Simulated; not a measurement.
Reaction (cleavage of the Ge–Ge bond): `F[CH2][GeH2][GeH3]` + `OC(O)F` → `OC(F)[O][GeH3]` + `F[CH2][GeH3]`

Calculated with an electronic-structure code (gas phase, PBE0-D4/def2-TZVP geometries, no zero-point term in ΔE). CCSD(T)/CBS is the MP2 limit (def2-TZVPP, def2-QZVPP) plus CCSD(T) − MP2 in def2-TZVPP, frozen cores. DFT in def2-TZVPP. B3LYP here is the variant with VWN-RPA as its local correlation; programs differ in this. For Ge outer-core shells are correlated without core-valence functions, which leaves a few kJ/mol of doubt a bond. Scalar relativity is left out up to krypton. One conformer a species, not always the lowest.

```
             level  ΔE (eV)
          B3LYP-D4     0.00
CCSD(T)/def2-TZVPP    -0.01
```

Problem. What does CCSD(T)/CBS give? (Estimate.)

Solution. The calculation gave: +0.01 eV. The listed levels differ from it by -0.01, -0.02 eV.

Largest T1 diagnostic among the species: 0.012.

In def2-TZVPP, CCSD(T) changes the Hartree–Fock value by +0.15 eV (the triples alone add +0.00 eV) and MP2 changes it by +0.14 eV.

CCSD(T)/CBS has its own doubt, a few kJ/mol and more with outer-core shells, so smaller differences from it don't rank the levels.

Wall-clock times of runs on species here (7 to 11 atoms): PBE0-D4/def2-TZVPP single point (4 runs), 2.1 to 6 s each on 2 to 4 threads; PBE0-D4/def2-TZVP vibrational analysis (2 runs), 60 to 85 s each on 2 threads. They ran on AMD EPYC 7R13 or Arm Neoverse V1. The hosts were shared with other jobs. The program was a development build.
